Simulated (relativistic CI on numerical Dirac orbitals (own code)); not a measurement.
**Level scheme of Th LXVIII**

These numbers are calculated, not measured: Dirac-Coulomb-Breit CI, KLI orbitals optimised for each configuration, model QED, unscaled Slater integrals (own radial code, finite nucleus).

CI space (outside the closed core [Ne]): 3s²3p⁶3d⁵, 3s²3p⁵3d⁶, 3s²3p⁴3d⁷, 3s3p⁶3d⁶, 3p⁶3d⁷, 3s3p⁵3d⁷, 3s²3p⁶3d⁴4s, 3s²3p⁶3d⁴4p, 3s²3p⁴3d⁶4s, 3s²3p⁶3d⁴4d, 3s²3p⁴3d⁶4p, 3s²3p⁵3d⁵4s, 3s²3p⁶3d⁴4f, 3s3p⁵3d⁶4s, 3s²3p⁵3d⁵4p, 3s3p⁵3d⁶4p, 3s²3p⁶3d³4s², 3s3p⁶3d⁵4s, 3s²3p⁶3d³4s4p, 3p⁶3d⁶4p. Levels of other configurations are missing.

```csv
No.,Configuration,Term,J,E (Ry),%,Lifetime (s)
41,3p⁵3d⁶(1D),²P°,1/2,44.3140,42,2.53e-11
42,3p⁵3d⁶(3F),⁴D°,7/2,45.7313,30,7.73e-13
43,3p⁵3d⁶(1S),²P°,3/2,46.3672,37,1.35e-11
44,3p⁵3d⁶(3F),²D°,5/2,47.6655,28,2.38e-13
45,3p⁵3d⁶(1S),²P°,3/2,47.7638,26,2.70e-13
46,3s²3p⁶3d⁵,²D,5/2,53.6377,34,5.39e-09
47,3p⁵3d⁶(5D),⁶F°,11/2,54.9848,46,1.92e-11
48,3p⁵3d⁶(5D),⁶F°,9/2,55.0997,40,1.30e-11
49,3p⁵3d⁶(3G),⁴H°,13/2,55.3899,68,1.11e-11
50,3p⁵3d⁶(3P),⁴P°,5/2,55.8825,24,5.90e-12
51,3p⁵3d⁶(3F),²D°,3/2,55.9210,29,6.52e-12
52,3p⁵3d⁶(3F),⁴F°,7/2,55.9397,34,1.98e-12
53,3p⁵3d⁶(3H),⁴I°,15/2,56.1173,66,4.57e-11
54,3p⁵3d⁶(5D),⁶D°,9/2,56.1587,22,1.84e-12
55,3p⁵3d⁶(3G),²F°,7/2,56.3505,36,3.73e-12
56,3p⁵3d⁶(3P),⁴P°,1/2,56.7409,33,9.84e-12
57,3p⁵3d⁶(3H),²I°,13/2,56.8939,46,1.96e-12
58,3p⁵3d⁶(3G),⁴G°,11/2,56.9927,40,1.64e-12
59,3p⁵3d⁶(1F),²G°,9/2,57.0299,31,4.50e-12
60,3p⁵3d⁶(3F),⁴D°,3/2,57.1091,25,2.51e-12
61,3p⁵3d⁶(3P),⁴D°,7/2,57.3947,31,9.02e-12
62,3p⁵3d⁶(3P),⁴D°,5/2,57.8522,21,7.77e-13
63,3p⁵3d⁶(3F),⁴G°,9/2,58.2678,36,3.66e-12
64,3p⁵3d⁶(5D),⁴D°,5/2,58.3435,39,8.86e-13
65,3p⁵3d⁶(1S),²P°,3/2,58.4160,30,1.56e-12
66,3p⁵3d⁶(1G),²H°,11/2,58.9497,58,2.46e-11
67,3p⁵3d⁶(1F),²F°,7/2,58.9850,39,1.13e-12
68,3p⁵3d⁶(1F),²F°,5/2,59.1265,27,6.13e-13
69,3s²3p⁵3d⁶,⁴D°,7/2,59.2022,23,6.54e-13
70,3p⁵3d⁶(3P),²D°,3/2,59.3450,40,8.90e-13
71,3p⁵3d⁶(3F),⁴D°,5/2,59.5409,31,1.40e-12
72,3p⁵3d⁶(3D),⁴P°,1/2,59.6120,36,5.03e-13
73,3p⁵3d⁶(3F),²F°,5/2,59.9023,32,5.31e-13
74,3p⁵3d⁶(3G),²G°,9/2,59.9661,30,3.41e-13
75,3p⁵3d⁶(3G),²F°,7/2,60.0556,29,4.78e-13
76,3p⁵3d⁶(3H),²H°,11/2,60.0602,46,2.95e-13
77,3p⁵3d⁶(3F),⁴D°,3/2,60.2694,23,2.75e-13
78,3p⁵3d⁶(3F),²G°,7/2,60.5573,32,4.45e-13
79,3p⁵3d⁶(3F),⁴D°,1/2,60.5974,40,5.47e-13
80,3p⁵3d⁶(1F),²G°,9/2,60.7196,58,1.15e-12
81,3p⁵3d⁶(3D),⁴P°,3/2,60.8843,33,5.08e-13
82,3p⁵3d⁶(3H),²G°,9/2,61.3059,38,2.32e-13
83,3p⁵3d⁶(3D),²D°,5/2,61.3140,26,2.25e-13
84,3p⁵3d⁶(1D),²F°,7/2,61.7945,33,2.33e-13
85,3p⁵3d⁶(1G),²F°,5/2,61.9033,38,4.94e-13
86,3p⁵3d⁶(3P),²D°,3/2,62.0437,31,2.39e-13
87,3p⁵3d⁶(3F),²D°,3/2,62.6743,58,4.22e-13
88,3p⁵3d⁶(1G),²F°,5/2,62.8090,54,2.33e-13
89,3p⁵3d⁶(3P),²P°,1/2,62.9772,53,2.39e-13
90,3p⁵3d⁶(5D),⁶F°,7/2,68.4056,27,4.18e-12
91,3p⁵3d⁶(3F),⁴G°,11/2,68.7163,34,5.21e-12
92,3p⁵3d⁶(3F),⁴F°,9/2,69.1434,27,4.88e-12
93,3p⁵3d⁶(1S),²P°,3/2,69.4258,27,1.91e-12
94,3p⁵3d⁶(3H),⁴I°,13/2,69.5511,46,6.13e-12
95,3p⁵3d⁶(5D),⁴F°,5/2,69.6691,30,1.24e-12
96,3p⁵3d⁶(1I),²K°,15/2,69.8293,66,7.03e-12
97,3p⁵3d⁶(3D),⁴D°,7/2,69.8455,20,1.89e-12
98,3p⁵3d⁶(3D),⁴P°,1/2,69.9920,37,1.37e-12
99,3p⁵3d⁶(3P),⁴P°,5/2,70.4510,21,8.36e-13
100,3p⁵3d⁶(1G),²G°,9/2,70.6098,38,1.06e-12
101,3p⁵3d⁶(3F),⁴G°,9/2,70.6393,24,1.77e-12
102,3p⁵3d⁶(1G),²H°,11/2,70.8000,38,2.29e-12
103,3s²3p⁵3d⁶,⁴D°,3/2,70.8208,21,1.36e-12
104,3p⁵3d⁶(3H),⁴G°,7/2,70.8946,25,1.23e-12
105,3p⁵3d⁶(3F),²F°,5/2,70.9461,25,7.71e-13
106,3p⁵3d⁶(3P),⁴D°,7/2,71.1780,23,5.73e-13
107,3p⁵3d⁶(3F),⁴G°,11/2,71.2064,31,5.41e-13
108,3p⁵3d⁶(1G),²G°,9/2,71.4272,37,6.59e-13
109,3p⁵3d⁶(1I),²I°,13/2,71.5068,58,5.13e-13
110,3p⁵3d⁶(1G),²F°,5/2,72.0607,39,4.31e-13
```

Energies count from the lowest computed level; ° marks odd parity; lifetimes are radiative, by E1, M1, E2, M2 decay to levels of this space only. Percentages are summed over parent terms; the parents shown are those of the largest component, closed shells are left out there.

The mean weight of the leading LS term, summed over parents, in these 70 levels is 36 %, and that of the leading jj configuration (from the same eigenvectors) 98 %, so jj coupling describes them better and the LS labels are nominal.

At this charge energies of transitions that change n are usually good to better than 1 %, and those within a shell (Δn = 0) to a few per cent.

LS names give the leading component of a level, which can be under half, so a name can repeat, a term be missing and a line seem to break the LS rules.

Cost: the run behind this took 14 s of wall time on one thread (processor not recorded).
